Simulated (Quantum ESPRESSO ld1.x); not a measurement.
ld1.x (Quantum ESPRESSO 7.5) input

```
 &input
    atom='Pu',
    iswitch=1,
    rel=2,
    dft='PZ',
    config='[Ne] 3s2 3p2 4s0 3d0',
    rel_dist='energy',
    verbosity='high',
    lsmall=.true.,
    prefix='ld1',
    max_out_wfc=37,
    file_charge='ld1.rho',
 /
```

Output (excerpt):

```
     Program LD1 v.7.5 starts

     --------------------------- All-electron run ----------------------------

     dirac relativistic calculation

     atomic number is 94.00
     dft =PZ   lsd =0 sic =0 latt =0  beta=0.20 tr2=1.0E-14
     Exchange-correlation= PZ
                           (   1   1   0   0   0   0   0)
     mesh =2145 r(mesh) = 100.35413 a.u. xmin = -8.00 dx = 0.00800
     1 Ry =  13.60569312 eV, c = 137.03599908

     n l j   nl                  e(Ry)          e(Ha)          e(eV)
     Spin orbit split results
     1 0 0.5 1S 1( 2.00)   -9539.397138046   -4769.698569023-129790.1100386
     2 0 0.5 2S 1( 2.00)   -2235.558419007   -1117.779209504 -30416.3218075
     2 1 0.5 2P 1( 2.00)   -2183.677443497   -1091.838721749 -29710.4451758
     2 1 1.5 2P 1( 4.00)   -1863.253442957    -931.626721479 -25350.8545552
     3 0 0.5 3S 1( 2.00)    -901.919971565    -450.959985783 -12271.2463546
     3 1 0.5 3P 1( 2.00)    -883.251059695    -441.625529847 -12017.2428688
     3 1 1.5 3P 1( 0.00)    -795.596389589    -397.798194794 -10824.6403265
     4 0 0.5 4S 1( 0.00)    -479.130003758    -239.565001879  -6518.8957971
     3 2 1.5 3D 1( 0.00)    -773.664395361    -386.832197681 -10526.2403435
     3 2 2.5 3D 1( 0.00)    -754.635294523    -377.317647262 -10267.3362371
     Averaged results
     1 0     1S 1( 2.00)   -9539.397138046   -4769.698569023-129790.1100386
     2 0     2S 1( 2.00)   -2235.558419007   -1117.779209504 -30416.3218075
     2 1     2P 1( 6.00)   -1970.061443137    -985.030721569 -26804.0514288
     3 0     3S 1( 2.00)    -901.919971565    -450.959985783 -12271.2463546
     3 1     3P 1( 2.00)    -824.814612957    -412.407306479 -11222.1745073
     4 0     4S 1( 0.00)    -479.130003758    -239.565001879  -6518.8957971
     3 2     3D 1( 0.00)    -762.246934858    -381.123467429 -10370.8978796

     final scf error:  3.9E-17 reached in  12 iterations

     Etot =  -41920.125527 Ry,  -20960.062763 Ha, -570352.363592 eV

     Ekin =   55551.439563 Ry,   27775.719781 Ha,  755815.839233 eV
     Encl = -100174.276413 Ry,  -50087.138207 Ha,-1362940.463693 eV
     Eh   =    3116.273084 Ry,    1558.136542 Ha,   42399.055272 eV
     Exc  =    -413.561761 Ry,    -206.780880 Ha,   -5626.794403 eV

     normalization and overlap integrals

     s(1S/1S) =  1.000000  <r> =   0.0132  <r2> =    0.0002  r(max) =   0.0078
     LC norm =  0.86570659 + SC norm =  0.13429341 =  1.00000000
     s(2S/2S) =  1.000000  <r> =   0.0541  <r2> =    0.0035  r(max) =   0.0464
     LC norm =  0.96764365 + SC norm =  0.03235635 =  1.00000000
     s(2P/2P) =  1.000000  <r> =   0.0436  <r2> =    0.0024  r(max) =   0.0337
     LC norm =  0.96766802 + SC norm =  0.03233198 =  1.00000000
     s(2P/2P) =  1.000000  <r> =   0.0538  <r2> =    0.0035  r(max) =   0.0421
     LC norm =  0.97269441 + SC norm =  0.02730559 =  1.00000000
     s(3S/3S) =  1.000000  <r> =   0.1330  <r2> =    0.0204  r(max) =   0.1270
     LC norm =  0.98723303 + SC norm =  0.01276697 =  1.00000000
     s(3P/3P) =  1.000000  <r> =   0.1237  <r2> =    0.0179  r(max) =   0.1173
     LC norm =  0.98734360 + SC norm =  0.01265640 =  1.00000000
     s(3P/3P) =  1.000000  <r> =   0.1389  <r2> =    0.0224  r(max) =   0.1322
     LC norm =  0.98869266 + SC norm =  0.01130734 =  1.00000000
     s(4S/4S) =  1.000000  <r> =   0.2497  <r2> =    0.0706  r(max) =   0.2528
     LC norm =  0.99331287 + SC norm =  0.00668713 =  1.00000000
     s(3D/3D) =  1.000000  <r> =   0.1179  <r2> =    0.0161  r(max) =   0.1007
     LC norm =  0.98898661 + SC norm =  0.01101339 =  1.00000000
     s(3D/3D) =  1.000000  <r> =   0.1224  <r2> =    0.0172  r(max) =   0.1040
     LC norm =  0.98930562 + SC norm =  0.01069438 =  1.00000000

     LC charge = 13.44196744 + SC charge =  0.55803256 = 14.00000000

     ------------------------ End of All-electron run ------------------------
```

Run on one thread of a shared host, so times are rough (Intel(R) Xeon(R) Processor @ 2.60GHz): 0.61 s of CPU time, 0.64 s wall, 12 iterations on 2145 mesh points.
